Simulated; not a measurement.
Reactions of CH₇BrO₂Si₂ (`CO[Si](O)([SiH3])Br`).

Calculated with an electronic-structure code (gas phase, PBE0-D4/def2-TZVP geometries, no zero-point term in ΔE). CCSD(T)/CBS is the MP2 limit (def2-TZVPP, def2-QZVPP) plus CCSD(T) − MP2 in def2-TZVPP, frozen cores. This one scheme is used for every species. Triplets are unrestricted, without spin–orbit coupling. def2 core potentials past Kr. For Br, Sn outer-core shells are correlated without core-valence functions, which leaves a few kJ/mol of doubt a bond. Scalar relativity is left out up to krypton. One conformer a species, not always the lowest.

**Question.** Order these by ΔE at CCSD(T)/CBS, lowest first. (Estimate.)
A. `CO[Si](O)([SiH3])Br` + `CO[Si](O)(O)O` → `CO[Si](O)(O)O[SiH3]` + `CO[SiH](O)Br`
B. `CO[Si](O)([SiH3])Br` + H₂ → `CO[SiH](O)[SiH3]` + HBr
C. `CO[Si](O)([SiH3])Br` → `[CH2]` (triplet) + `O[Si](O)([SiH3])Br`
D. `CO[Si](O)([SiH3])Br` + HCl → `CO[Si](O)([SiH3])Cl` + HBr
E. `CO[Si](O)([SiH3])Br` → `CO[SiH](O)Br` + `[SiH2]`
F. `CO[Si](O)([SiH3])Br` + `[OH][Sn]([OH])([OH])[Cl]` → `CO[Si](O)([SiH3])Cl` + `[OH][Sn]([OH])([OH])[Br]`
G. `CO[Si](O)([SiH3])Br` → `CO[SiH3]` + `O[Si]Br`
H. `CO[Si](O)([SiH3])Br` + HCl → `O[Si]([SiH3])(Cl)Br` + CH₃OH

**Answer.** A (-114.3 kJ/mol), F (-17.1 kJ/mol), D (-1.1 kJ/mol), H (+10.8 kJ/mol), B (+98.7 kJ/mol), G (+160.4 kJ/mol), E (+233.0 kJ/mol), C (+382.1 kJ/mol).

Largest T1 diagnostic: 0.014, for `[SiH2]`.

Wall times of runs on species here (2 to 15 atoms): PBE0-D4/def2-TZVPP single point (18 runs), 0.05 to 13 s each on 2 to 4 threads, plus one NVIDIA H100 GPU for 3 of the runs; PBE0-D4/def2-TZVP vibrational analysis (14 runs), 0.15 s to 6.4 min each on 2 to 4 threads. They ran on various AMD EPYC, Arm Neoverse and Intel Xeon processors (where recorded). Some hosts and some GPUs were shared with other jobs. The program was a development build.
